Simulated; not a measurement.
Input (CCSD(T)/def2-QZVPP):
A basis named .json is the Basis Set Exchange file of that set.

Input:
```yaml
crystal:
  periodic: [false, false, false]
  atoms:
    - {symbol: Al, position_ang: [-0.82832125, -0.71720851, -0.81811482]}
    - {symbol: Br, position_ang: [0.01754099, 1.64283823, -1.03351702]}
    - {symbol: Br, position_ang: [0.29012119, -1.37644650, 1.33738824]}
basis:
  gaussian:
    orbitals: def2-QZVPP.json
total_charge: -1
magnetization: {spin_polarized: false}
correlation: {method: ccsd_t, electrons: outside_noble_gas}
```

Output:

```
Functional definition: HF
integrals: 1.50 GiB planned
1609 factors; integrals over basis functions are off by at most 7.4e-4 eV
mean field: 1.52 GiB planned
mean field evaluation 1: about -146588.3208 eV, gradient 1.1e1 eV
mean field evaluation 2: about -146588.3518 eV, gradient 1.1e1 eV
mean field evaluation 4: about -146588.7523 eV, gradient 1.4e0 eV
mean field evaluation 8: about -146588.7718 eV, gradient 3.9e-2 eV
mean field evaluation 16: about -146588.3204 eV, gradient 1.1e1 eV
mean field -146588.77182833 eV, -5387.0380032528 hartree, gradient 1.5e-6 eV, S^2 0.000000; 0 other end points of the search recorded, 0 dependent functions left out; unrestricted orbitals would lower it
33 core orbitals not correlated
reference -146588.77182833 eV, -5387.0380032528 hartree; 9, 9 occupied and 206, 206 virtual orbitals, 1609 factors
second order -11.86335961 eV of doubles, -0.00000000 eV of singles
coupled cluster: 1.96 GiB planned
cycle   1  -12.45099874 eV  change   -5.9e-1 eV  update   7.8e-2
cycle   2  -12.73434060 eV  change   -2.8e-1 eV  update   2.7e-2
cycle   3  -12.78469198 eV  change   -5.0e-2 eV  update   1.3e-2
cycle   4  -12.77376114 eV  change    1.1e-2 eV  update   4.2e-3
cycle   5  -12.77268673 eV  change    1.1e-3 eV  update   1.4e-3
cycle   6  -12.77313407 eV  change   -4.5e-4 eV  update   5.5e-4
cycle   7  -12.77309975 eV  change    3.4e-5 eV  update   1.9e-4
cycle   8  -12.77312827 eV  change   -2.9e-5 eV  update   6.3e-5
cycle   9  -12.77313093 eV  change   -2.7e-6 eV  update   2.1e-5
perturbative correction -0.60258057 eV, -0.0221444277 hartree
Total energy: -146602.14753983 eV, -5387.5295515841 hartree
```
